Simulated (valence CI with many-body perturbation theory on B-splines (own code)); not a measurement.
Forbidden lines of Cm⁶⁺

Calculated by configuration interaction combined with many-body perturbation theory (CI+MBPT): four valence electrons over a frozen Dirac-Fock core [Rn], radial functions for each j: 8 s, 8 p, 9 d, 9 f, 6 g, 3 h, 2 i, with the one-electron correlation potential Σ1, the two-electron term Σ2, the three-electron term Σ3, Breit, model QED; the open f shell's mean field enters the energy denominators; selected CI, second order for the rest, scaled by the run's own slope (own B-spline code, finite nucleus).

With an open or low-lying f shell, different configurations can be misplaced against each other by up to about 5,000 cm⁻¹. No measured spectrum was set against this ion. As an estimate, terms of the open shell hold to a few per cent of their energy, and close levels can change places. Core correlation moves these levels by up to 5000 cm⁻¹, and in measured spectra 5 to 20 % of such shifts remained as error; rates that hang on mixing are uncertain with them. Among the levels kept, up to 370 cm⁻¹ of a level comes from second order outside the variational space, and about a tenth of that is noise between levels of different J, which matters for small intervals. Only levels of the ground parity were solved; by the run's estimate the other parity begins above the list, which can be wrong where configurations are misplaced.

Lines 51 to 100 of 120 in falling wavelength, among levels below 53351 cm⁻¹, chosen from the decays that carry over 1 % of a level's rate. Wavelengths and rates use the calculated energies, so an error of 2000 cm⁻¹ moves a line at 860.8 nm by 17 % and its rate by three times that or more. Electric multipoles are in the length gauge, E1 and E2 with the static RPA response of the core. S is in atomic units (e²a₀⁴ for E2 and M2, e²a₀⁶ for E3), for M1 in squared Bohr magnetons. Weak lines are less certain than strong ones. Lines between different terms over intervals too small for the method are left out, as are lines whose strength nearly cancels. Where a level lies close to another of its J and parity, the split of strength between their lines is uncertain.

Levels are named by their leading jj configuration (3d3/2^4 stands for four electrons in 3d with j = 3/2), which in mixed levels can hold well under half, so a name can repeat and another be missing. Letters in brackets count levels of one name in rising energy.

| λ vac (nm) | Upper | Lower | Type | A (s⁻¹) | S (a.u.) |
| --- | --- | --- | --- | --- | --- |
| 863.6 | (5f5/2^2 5f7/2^2) J=2 [a] | (5f5/2^3 5f7/2) J=3 [a] | M1 | 1.24e+01 | 1.48e+00 |
| 860.8 | (5f5/2^2 5f7/2^2) J=2 [a] | (5f5/2^3 5f7/2) J=2 [a] | M1 | 8.67e+00 | 1.02e+00 |
| 826.3 | (5f5/2^3 5f7/2) J=1 [b] | (5f5/2^3 5f7/2) J=2 [b] | M1 | 1.36e+01 | 8.51e-01 |
| 821.1 | (5f5/2^4) J=0 | (5f5/2^3 5f7/2) J=1 [a] | M1 | 1.87e-01 | 3.83e-03 |
| 809.5 | (5f5/2^2 5f7/2^2) J=3 [a] | (5f5/2^3 5f7/2) J=3 [a] | M1 | 1.55e+01 | 2.13e+00 |
| 807.0 | (5f5/2^2 5f7/2^2) J=3 [a] | (5f5/2^3 5f7/2) J=2 [a] | M1 | 3.64e+01 | 4.96e+00 |
| 782.4 | (5f5/2^2 5f7/2^2) J=4 [b] | (5f5/2^3 5f7/2) J=4 [a] | M1 | 2.24e+01 | 3.58e+00 |
| 774.7 | (5f5/2^2 5f7/2^2) J=7 [a] | (5f5/2^2 5f7/2^2) J=6 [a] | M1 | 2.93e+01 | 7.57e+00 |
| 774.1 | (5f5/2^2 5f7/2^2) J=2 [b] | (5f5/2^3 5f7/2) J=3 [b] | M1 | 1.19e+00 | 1.02e-01 |
| 769.4 | (5f5/2^2 5f7/2^2) J=2 [b] | (5f5/2^3 5f7/2) J=2 [b] | M1 | 1.49e+01 | 1.26e+00 |
| 739.8 | (5f5/2^2 5f7/2^2) J=1 | (5f5/2^3 5f7/2) J=2 [b] | M1 | 1.22e+01 | 5.49e-01 |
| 725.2 | (5f5/2^2 5f7/2^2) J=4 [c] | (5f5/2^3 5f7/2) J=3 [b] | M1 | 1.01e+00 | 1.28e-01 |
| 706.8 | (5f5/2^2 5f7/2^2) J=2 [b] | (5f5/2^3 5f7/2) J=3 [a] | M1 | 4.57e+00 | 2.99e-01 |
| 704.9 | (5f5/2^2 5f7/2^2) J=2 [b] | (5f5/2^3 5f7/2) J=2 [a] | M1 | 1.63e+00 | 1.06e-01 |
| 691.2 | (5f5/2^2 5f7/2^2) J=3 [b] | (5f5/2^3 5f7/2) J=3 [b] | M1 | 7.39e+00 | 6.34e-01 |
| 687.5 | (5f5/2^2 5f7/2^2) J=3 [b] | (5f5/2^3 5f7/2) J=2 [b] | M1 | 4.22e+00 | 3.56e-01 |
| 684.9 | (5f5/2^2 5f7/2^2) J=5 [a] | (5f5/2^3 5f7/2) J=4 [a] | M1 | 4.18e+00 | 5.47e-01 |
| 682.2 | (5f5/2^2 5f7/2^2) J=2 [a] | (5f5/2^3 5f7/2) J=1 [a] | M1 | 1.73e+01 | 1.02e+00 |
| 665.8 | (5f5/2^2 5f7/2^2) J=4 [c] | (5f5/2^3 5f7/2) J=3 [a] | M1 | 1.61e+00 | 1.59e-01 |
| 637.0 | (5f5/2^2 5f7/2^2) J=3 [b] | (5f5/2^3 5f7/2) J=3 [a] | M1 | 4.84e-01 | 3.25e-02 |
| 635.5 | (5f5/2^2 5f7/2^2) J=3 [b] | (5f5/2^3 5f7/2) J=2 [a] | M1 | 1.93e+00 | 1.29e-01 |
| 622.2 | (5f5/2^3 5f7/2) J=4 [a] | (5f5/2^4) J=4 | M1 | 2.98e+01 | 2.40e+00 |
| 616.2 | (5f5/2^2 5f7/2^2) J=9 | (5f5/2^3 5f7/2) J=8 | M1 | 2.13e+01 | 3.51e+00 |
| 612.3 | (5f5/2^3 5f7/2) J=1 [b] | (5f5/2^3 5f7/2) J=1 [a] | M1 | 1.11e+01 | 2.83e-01 |
| 609.7 | (5f5/2^3 5f7/2) J=5 [b] | (5f5/2^3 5f7/2) J=5 [a] | M1 | 5.32e+00 | 4.91e-01 |
| 603.8 | (5f5/2^4) J=0 | (5f5/2^4) J=2 | E2 | 2.05e-02 | 1.47e-01 |
| 597.2 | (5f5/2^2 5f7/2^2) J=2 [c] | (5f5/2^3 5f7/2) J=3 [b] | M1 | 1.83e+01 | 7.23e-01 |
| 594.5 | (5f5/2^2 5f7/2^2) J=2 [c] | (5f5/2^3 5f7/2) J=2 [b] | M1 | 1.59e+00 | 6.18e-02 |
| 593.6 | (5f5/2^2 5f7/2^2) J=6 [b] | (5f5/2^3 5f7/2) J=5 [a] | M1 | 5.22e+01 | 5.26e+00 |
| 591.2 | (5f5/2^2 5f7/2^2) J=5 [b] | (5f5/2^3 5f7/2) J=4 [a] | M1 | 1.92e+01 | 1.62e+00 |
| 583.7 | (5f5/2^2 5f7/2^2) J=4 [c] | (5f5/2^3 5f7/2) J=4 [a] | M1 | 2.00e+01 | 1.33e+00 |
| 580.5 | (5f5/2^2 5f7/2^2) J=2 [b] | (5f5/2^3 5f7/2) J=1 [a] | M1 | 2.86e+01 | 1.04e+00 |
| 576.6 | (5f5/2^2 5f7/2^2) J=2 [d] | (5f5/2^3 5f7/2) J=3 [b] | M1 | 1.23e+01 | 4.36e-01 |
| 575.4 | (5f5/2^2 5f7/2^2) J=6 [c] | (5f5/2^3 5f7/2) J=7 | M1 | 2.49e+00 | 2.28e-01 |
| 574.0 | (5f5/2^2 5f7/2^2) J=2 [d] | (5f5/2^3 5f7/2) J=2 [b] | M1 | 9.02e+00 | 3.16e-01 |
| 573.3 | (5f5/2^2 5f7/2^2) J=5 [a] | (5f5/2^2 5f7/2^2) J=6 [a] | M1 | 2.96e+00 | 2.27e-01 |
| 568.6 | (5f5/2^2 5f7/2^2) J=4 [a] | (5f5/2^3 5f7/2) J=5 [a] | M1 | 2.24e+00 | 1.38e-01 |
| 563.4 | (5f5/2^2 5f7/2^2) J=1 | (5f5/2^3 5f7/2) J=1 [a] | M1 | 1.08e+01 | 2.16e-01 |
| 561.5 | (5f5/2^2 5f7/2^2) J=3 [b] | (5f5/2^3 5f7/2) J=4 [a] | M1 | 1.60e+00 | 7.34e-02 |
| 556.4 | (5f5/2^2 5f7/2^2) J=2 [c] | (5f5/2^3 5f7/2) J=3 [a] | M1 | 1.69e+00 | 5.40e-02 |
| 555.2 | (5f5/2^2 5f7/2^2) J=2 [c] | (5f5/2^3 5f7/2) J=2 [a] | M1 | 1.39e+01 | 4.42e-01 |
| 549.9 | (5f5/2^3 5f7/2) J=3 [a] | (5f5/2^4) J=4 | M1 | 3.24e+00 | 1.40e-01 |
| 538.4 | (5f5/2^2 5f7/2^2) J=2 [d] | (5f5/2^3 5f7/2) J=3 [a] | M1 | 8.88e+00 | 2.57e-01 |
| 537.5 | (5f5/2^2 5f7/2^2) J=5 [c] | (5f5/2^3 5f7/2) J=4 [a] | M1 | 1.09e+00 | 6.88e-02 |
| 537.3 | (5f5/2^2 5f7/2^2) J=2 [d] | (5f5/2^3 5f7/2) J=2 [a] | M1 | 1.60e+01 | 4.61e-01 |
| 525.2 | (5f5/2^2 5f7/2^2) J=2 [a] | (5f5/2^4) J=2 | M1 | 1.81e+00 | 4.86e-02 |
| 523.3 | (5f5/2^2 5f7/2^2) J=8 [b] | (5f5/2^3 5f7/2) J=7 | M1 | 8.42e+00 | 7.60e-01 |
| 515.1 | (5f5/2^3 5f7/2) J=3 [b] | (5f5/2^4) J=4 | M1 | 3.84e+00 | 1.36e-01 |
| 506.1 | (5f5/2^2 5f7/2^2) J=5 [b] | (5f5/2^2 5f7/2^2) J=6 [a] | M1 | 1.09e+00 | 5.77e-02 |
| 503.6 | (5f5/2^2 5f7/2^2) J=0 [a] | (5f5/2^3 5f7/2) J=1 [a] | M1 | 1.06e+01 | 5.03e-02 |

The run behind this took 9.4 min (wall time) on one thread of Intel Xeon at 2.3 GHz. The host was shared with other jobs, which can slow a run.
